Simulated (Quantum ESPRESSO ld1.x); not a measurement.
Task: The aim is the francium ion Fr3+ in [Hg] 6p4. This ld1.x (Quantum ESPRESSO 7.5) run was made with `OMP_NUM_THREADS=1 ld1.x < ld1.in > ld1.out`. Can the result be used? Name any fault.

```
 &input
    zed=87.0,
    iswitch=1,
    rel=1,
    dft='PBESOL',
    config='[Hg] 6p4 7d-1',
    verbosity='high',
    prefix='ld1',
    max_out_wfc=37,
    file_charge='ld1.rho',
 /
```

Output (excerpt):

```
     Program LD1 v.7.5 starts

     --------------------------- All-electron run ----------------------------

     scalar relativistic calculation

     atomic number is 87.00
     dft =PBESOL   lsd =0 sic =0 latt =0  beta=0.20 tr2=1.0E-14
     Exchange-correlation= PBESOL
                           (   1   4  10   8   0   0   0)
     mesh =2135 r(mesh) = 100.09221 a.u. xmin = -8.00 dx = 0.00800
     1 Ry =  13.60569312 eV, c = 137.03599908

     n l     nl                  e(Ry)          e(Ha)          e(eV)
     1 0     1S 1( 2.00)   -7453.877151873   -3726.938575936-101415.1651049
     2 0     2S 1( 2.00)   -1365.307328323    -682.653664162 -18575.9525277
     2 1     2P 1( 6.00)   -1154.024250208    -577.012125104 -15701.2998048
     3 0     3S 1( 2.00)    -338.330097537    -169.165048769  -4603.2154814
     3 1     3P 1( 6.00)    -278.816137324    -139.408068662  -3793.4868022
     4 0     4S 1( 2.00)     -83.396453719     -41.698226859  -1134.6665568
     4 1     4P 1( 6.00)     -63.924869374     -31.962434687   -869.7421556
     3 2     3D 1(10.00)    -222.834430876    -111.417215438  -3031.8168837
     5 0     5S 1( 2.00)     -18.358024355      -9.179012177   -249.7736457
     5 1     5P 1( 6.00)     -12.599683405      -6.299841703   -171.4274259
     4 2     4D 1(10.00)     -42.875194706     -21.437597353   -583.3467418
     6 0     6S 1( 2.00)      -4.024241811      -2.012120905    -54.7525991
     5 2     5D 1(10.00)      -6.273519863      -3.136759931    -85.3555861
     4 3     4F 1(14.00)     -20.019742308     -10.009871154   -272.3824702
     6 1     6P 1( 4.00)      -2.711387426      -1.355693713    -36.8903053

     final scf error:  2.5E-15 reached in  26 iterations

     Etot =  -48500.590727 Ry,  -24250.295363 Ha, -659884.153710 eV

     Ekin =   55883.621186 Ry,   27941.810593 Ha,  760335.400463 eV
     Encl = -121716.691715 Ry,  -60858.345857 Ha,-1656039.955420 eV
     Eh   =   18174.168923 Ry,    9087.084462 Ha,  247272.165136 eV
     Exc  =    -841.689121 Ry,    -420.844561 Ha,  -11451.763889 eV
```

Result: Yes, it can be used (harmless). The line at issue: config='[Hg] 6p4 7d-1'. A negative occupation marks a state as unused; the result equals that of the sound run.

Timing: of two timed runs behind this, the shorter needed 0.74 s of wall time and the longer 0.77 s, on one thread of Intel Xeon at 2.6 GHz. The hosts were shared, so the times are rough.
